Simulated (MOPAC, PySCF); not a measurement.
Ligand exchange on a metal centre used in film growth or etching (Mo NH2-CH3). All species are isolated molecules in the gas phase. One relaxed conformer stands for each flexible species; it need not be the lowest.

Quantity: redistribution energy (mixed species minus the weighted end members), in kcal/mol. Semi-empirical values (MOPAC) are differences of heats of formation.

Level 1: TPSSh-D3(BJ)/def2-TZVP // BP86-D3(BJ)/def2-SVP (PySCF)
Level 2: B3LYP/LANL2DZ // BP86-D3(BJ)/def2-SVP (PySCF)
Level 3: HF/6-31G* (LANL2DZ on Mo) // BP86-D3(BJ)/def2-SVP (PySCF)
Level 4: AM1 // BP86-D3(BJ)/def2-SVP (MOPAC)

| species | level 2 | level 3 | level 4 |
|---|---|---|---|
| 2 of 6 NH2 replaced by CH3: [Mo(NH2)4(CH3)2] | -5.25 | -8.30 | 2.22 |
| 3 of 6 NH2 replaced by CH3: [Mo(NH2)3(CH3)3] | -4.43 | -8.78 | 2.18 |
| 1 of 6 NH2 replaced by CH3: [Mo(NH2)5(CH3)] | -0.61 | -2.81 | 1.68 |
| 4 of 6 NH2 replaced by CH3: [Mo(NH2)2(CH3)4] | -0.25 | -3.81 | 5.73 |

Task: What does level 1 give for each?

Result: 
- 2 of 6 NH2 replaced by CH3: [Mo(NH2)4(CH3)2]: -3.71
- 3 of 6 NH2 replaced by CH3: [Mo(NH2)3(CH3)3]: -3.04
- 1 of 6 NH2 replaced by CH3: [Mo(NH2)5(CH3)]: -0.43
- 4 of 6 NH2 replaced by CH3: [Mo(NH2)2(CH3)4]: 1.02
